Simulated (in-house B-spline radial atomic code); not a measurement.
**Ionising Md XXXV (Md34+) with different functionals**

Computed with a B-spline radial code for spherical atoms: scalar-relativistic (spin-free X2C) Hamiltonian, Fermi nucleus of rms radius 5.89206 fm, spin-polarised at highest spin, spherical fractional occupations for the functionals, the average over the highest-spin determinants for Hartree-Fock. The ionisation energy is the difference of two self-consistent energies, [Kr] 4d10 4f14 5s2 5p5 → [Kr] 4d10 4f14 5s2 5p4, without Breit or QED terms; ε is the level of the shell that loses the electron (its least bound occupied spin orbital). There is no spin-orbit coupling in this Hamiltonian.

Hybrids are left out here: with spherical fractional occupations of an open shell their exact exchange keeps a self-interaction that integer-occupation calculations don't have.

```json
{"method": "Hartree-Fock", "rung": "Hartree-Fock", "ΔSCF (eV)": "1236.86", "-ε(5p) (eV)": "1237.48"}
{"method": "LDA PW92", "rung": "LDA", "ΔSCF (eV)": "1240.29", "-ε(5p) (eV)": "1220.91"}
{"method": "revTPSS", "rung": "meta-GGA", "ΔSCF (eV)": "1238.89", "-ε(5p) (eV)": "1220.01"}
{"method": "M06-L", "rung": "meta-GGA", "ΔSCF (eV)": "1238.72", "-ε(5p) (eV)": "1220.16"}
```

Among the functionals, which spreads more, the ΔSCF values or the orbital energies?

The ΔSCF values: ΔSCF values span about 1.57 eV and the orbital energies 0.90 eV.

How do they compare with the NIST value?

NIST lists 1210 eV ± 60 (tabulated theory, ground level to ground level). Errors run from +26.86 to +30.29 eV; all lie within about twice that uncertainty, so the table can't rank the methods. Hartree-Fock also lacks correlation.

Run times: 4 timed runs behind this took 0.27 to 3.2 s of wall time each, on one thread (processor not recorded).
